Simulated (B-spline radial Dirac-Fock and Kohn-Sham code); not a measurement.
# 5p3/2 photoionisation of Bk³⁺ near threshold

System: Bk³⁺, configuration [Rn] 5f7 6d1 (an excited configuration). The computed 5p3/2 threshold is 292.2 eV; without correlation, outer thresholds are uncertain by 1 to 2 eV. With an open shell the threshold is an average over the terms of the final ion.

The run's input, task.json:

```json
{"items": [{
  "Z": 97,
  "q": 3,
  "cfg": [[1, 0, 2], [2, 0, 2], [2, 1, 6], [3, 0, 2], [3, 1, 6], [3, 2, 10], [4, 0, 2], [4, 1, 6], [4, 2, 10], [4, 3, 14], [5, 0, 2], [5, 1, 6], [5, 2, 10], [5, 3, 7], [6, 0, 2], [6, 1, 6], [6, 2, 1]],
  "A": 247,
  "rrms": 5.8153,
  "do": ["binding", "quiet", "photo", "scan"],
  "hv": [80, 100, 150, 286.0, 400, 1680.0, 2820.0, 4980.0, 5414.7, 9251.7, 66800.0, 90900.0, 100000, 123000.0, 150000, 177000.0]
}]}
```

Run with: `python xray_run.py task.json out`

Level of theory: independent-particle photoionisation in a Dirac-Hartree-Slater potential with a Latter tail, all multipoles, thresholds from Dirac-Fock ΔSCF; a radial atomic solver. Interchannel coupling and autoionising resonances are not included, so magnitudes near threshold are approximate.

```csv
kinetic energy (eV),σ (Mb),β
1.5,0.291,-0.64
1.9,0.290,-0.64
2.3,0.290,-0.65
2.9,0.288,-0.65
3.7,0.287,-0.66
4.6,0.285,-0.66
5.7,0.283,-0.67
7.2,0.281,-0.68
9.0,0.278,-0.68
11.2,0.275,-0.69
14.0,0.271,-0.69
17.5,0.266,-0.71
21.9,0.258,-0.72
27.4,0.251,-0.71
34.2,0.244,-0.70
42.8,0.236,-0.68
53.5,0.228,-0.66
66.9,0.218,-0.61
83.7,0.208,-0.55
104.7,0.196,-0.46
130.9,0.182,-0.36
163.6,0.168,-0.24
204.6,0.153,-0.09
255.8,0.137,0.08
319.9,0.121,0.25
400.0,0.105,0.42
```

The cross section shows no minimum in this range. It is largest at the lowest energy, 0.291 Mb. β ranges from -0.72 (at 21.9 eV) to 0.42.
